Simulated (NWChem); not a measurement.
```json
[
 {"": "A", "SMILES": "Cl[Si@H]1C=C[SiH2]1", "formula": "C2H5ClSi2", "geometry optimised at": "PBE0/def2-SVP"},
 {"": "B", "SMILES": "[Br][Al]([NH2])[NH2]", "formula": "AlN2H4Br", "geometry optimised at": "PBE0/def2-SVP"},
 {"": "C", "SMILES": "O=C1OC[SiH2]1", "formula": "C2H4O2Si", "geometry optimised at": "PBE-D3(BJ)/def2-SVP"},
 {"": "D", "SMILES": "Cl[Si](S)(Cl)Cl", "formula": "SiHSCl3", "geometry optimised at": "PBE0/def2-SVP"}
]
```

Problem. Rank by dipole moment, lowest first, as NWChem gives it at PBE0/3-21G. Flexible species stand in one conformer each, which need not be the lowest.

Solution. D (1.84 D), A (2.86 D), B (3.40 D), C (4.23 D)
